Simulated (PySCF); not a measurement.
Job file and geometry (Å, from GFN2-xTB) of an NMR shielding run on `InChI=1S/CH12GeSi3/c1-4-2-5-3/h2,4-5H2,1,3H3`, GIAO PBE0/pcSseg-1 NMR shielding, non-relativistic, gas phase in PySCF; density fitting, a coarse starting grid and PySCF grid level 2 are the driver's defaults:

```
$ OMP_NUM_THREADS=1 python probes_run.py task.json out

{"job": {"kind": "nmr", "xc": "PBE0", "basis": "pcSseg-1"}, "charge": 0, "multiplicity": 1}
C      2.424014    -0.474119    -0.896837
Si     1.547643    -1.355027     0.539008
Ge     0.047987     0.140156     1.556618
Si    -1.406585     1.509460     0.305966
Si    -2.524320     0.306443    -1.326410
H      3.054958    -1.157599    -1.456007
H      1.705460    -0.045695    -1.591508
H      3.054286     0.334243    -0.535474
H      2.563475    -1.875074     1.461975
H      0.813139    -2.509259     0.002398
H      0.789707     0.994293     2.570917
H     -0.792744    -0.665379     2.531306
H     -0.601610     2.585898    -0.294206
H     -2.335248     2.205479     1.207517
H     -3.331463     1.144557    -2.214716
H     -1.589317    -0.430693    -2.185070
H     -3.426380    -0.695655    -0.752597
```

Q: What does the program print?

A: 
```
coarse grid: 61496 points
cycle   1  E = -2989.8070583409  dE = -7.939e-01  |g| = 8.699e-01  |ddm| = 3.675e+00
cycle   2  E = -2989.7883713177  dE =  1.869e-02  |g| = 8.544e-01  |ddm| = 8.578e-01
cycle   3  E = -2989.8635991357  dE = -7.523e-02  |g| = 8.866e-02  |ddm| = 5.840e-01
cycle   4  E = -2989.8649360206  dE = -1.337e-03  |g| = 1.608e-02  |ddm| = 1.083e-01
cycle   5  E = -2989.8650237341  dE = -8.771e-05  |g| = 2.249e-03  |ddm| = 2.691e-02
cycle   6  E = -2989.8650251681  dE = -1.434e-06  |g| = 8.310e-04  |ddm| = 4.192e-03
final grid: 124488 points
cycle   7  E = -2989.8650353245  dE =  1.075e-09  |g| = 1.017e-03  |ddm| = 2.582e-03
cycle   8  E = -2989.8650352339  dE =  9.063e-08  |g| = 1.302e-03  |ddm| = 2.267e-03
cycle   9  E = -2989.8650355537  dE = -3.198e-07  |g| = 5.770e-05  |ddm| = 1.135e-03
cycle  10  E = -2989.8650355546  dE = -9.577e-10  |g| = 6.784e-06  |ddm| = 8.855e-05
converged SCF energy = -2989.8650355546

GIAO shielding tensors (ppm)
atom      isotropic    diamagn.    paramagn.     s11        s22        s33       span
  0 C      194.166     253.345     -59.179    186.876    196.323    199.299     12.423
  1 Si     417.274     880.706    -463.431    391.651    403.626    456.545     64.895
  2 Ge    1737.966    2760.489   -1022.523   1709.631   1728.859   1775.408     65.778
  3 Si     468.899     881.371    -412.472    451.079    470.110    485.509     34.429
  4 Si     464.943     880.166    -415.223    456.119    459.207    479.502     23.383
  5 H       31.267      28.390       2.877     26.041     27.525     40.236     14.195
  6 H       31.588      33.254      -1.666     25.883     31.082     37.799     11.915
  7 H       31.522      30.584       0.939     26.949     29.247     38.371     11.422
  8 H       27.527      28.878      -1.351     23.497     25.362     33.722     10.225
  9 H       27.569      29.523      -1.953     24.119     25.672     32.917      8.799
 10 H       28.380      30.823      -2.443     21.375     22.814     40.951     19.575
 11 H       28.618      31.023      -2.405     21.846     23.034     40.975     19.128
 12 H       28.132      29.702      -1.569     24.190     26.071     34.136      9.946
 13 H       28.077      29.070      -0.992     23.754     25.610     34.867     11.114
 14 H       28.123      28.502      -0.379     24.376     25.219     34.775     10.399
 15 H       28.246      30.013      -1.768     24.036     27.806     32.895      8.859
 16 H       28.201      29.238      -1.037     24.657     26.249     33.697      9.040
```

Relativistic effects, spin–orbit coupling among them, are left out; they matter for Ge and for the light atoms bonded to it.

Size and cost of the density-fitted run: 190 basis functions, 86 s wall time on 1 thread of an Intel Xeon, shared host; peak memory 0.81 GiB.
